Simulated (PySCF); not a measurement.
Cartesian coordinates in Å; atom numbers follow the order of the lines, from 1:
```xyz
17

C    -0.779    1.174    0.804
C    -0.790    0.113   -0.296
C    -1.999   -0.804   -0.135
Si    0.835   -0.891   -0.324
C     2.256    0.327   -0.688
N     3.230    0.648    0.040
H    -1.694    1.765    0.775
H    -0.710    0.709    1.786
H     0.066    1.850    0.686
H    -0.894    0.633   -1.256
H    -2.043   -1.533   -0.941
H    -2.924   -0.228   -0.144
H    -1.948   -1.344    0.808
H     1.078   -1.530    0.976
H     0.811   -1.892   -1.395
H     2.240    0.835   -1.653
H     3.259    0.181    0.948
```

Method: σ from GIAO-PBE0/pcSseg-1, GFN2-xTB geometry, in PySCF (rapidly exchanging positions averaged, no solvent model, single conformer, non-relativistic).

References, each an isolated molecule treated in the same way: TMS for ¹³C and ¹H and ²⁹Si; ¹⁵N against NH3.

```json
{"atoms": "N6", "nucleus": "¹⁵N", "count": "1", "δ (ppm)": "?"}
{"atoms": "H16", "nucleus": "¹H", "count": "1", "δ (ppm)": "9.31"}
{"atoms": "H10", "nucleus": "¹H", "count": "1", "δ (ppm)": "?"}
{"atoms": "C5", "nucleus": "¹³C", "count": "1", "δ (ppm)": "192.9"}
{"atoms": "H7/H8/H9/H11/H12/H13", "nucleus": "¹H", "count": "6", "δ (ppm)": "1.14"}
{"atoms": "C1/C3", "nucleus": "¹³C", "count": "2", "δ (ppm)": "21.2"}
{"atoms": "H17", "nucleus": "¹H", "count": "1", "δ (ppm)": "13.49"}
{"atoms": "Si4", "nucleus": "²⁹Si", "count": "1", "δ (ppm)": "-33.6"}
{"atoms": "H14/H15", "nucleus": "¹H", "count": "2", "δ (ppm)": "?"}
{"atoms": "C2", "nucleus": "¹³C", "count": "1", "δ (ppm)": "15.5"}
```

Question: Estimate the values marked ?.

Answer: 
- H14/H15: 3.97 ppm, hydrogen on a silicon bonded to 2 C
- H10: 1.27 ppm, hydrogen on a carbon bonded to 2 C, Si
- N6: 458.4 ppm, nitrogen bonded to C, H

Exchangeable OH/NH protons stand at their gas-phase positions; hydrogen bonding in a real sample shifts them, mostly to higher δ. Shifts are as computed. Against solution values, carbons near 30 ppm lie about +3 ppm off and those near 130 ppm about +5 ppm. Of 1309 compounds with measured shifts, 239 miss one by over three times the rms of a fit or turn the order of signals round; such compounds aren't used in these exercises. Experimental scales use liquid or dissolved standards, which lie at an offset from isolated NH3 (liquid NH3: subtract about 20 ppm). Unscaled 15N shifts of sp2 nitrogen come out 20 to 40 ppm too high even then.

Timing: the PBE0/pcSseg-1 NMR shielding run behind this (17 atoms in its input) took 49 s of wall time on one thread of Arm Neoverse N1, with a peak memory of 0.75 GiB. The host was shared with other jobs, which can slow a run.
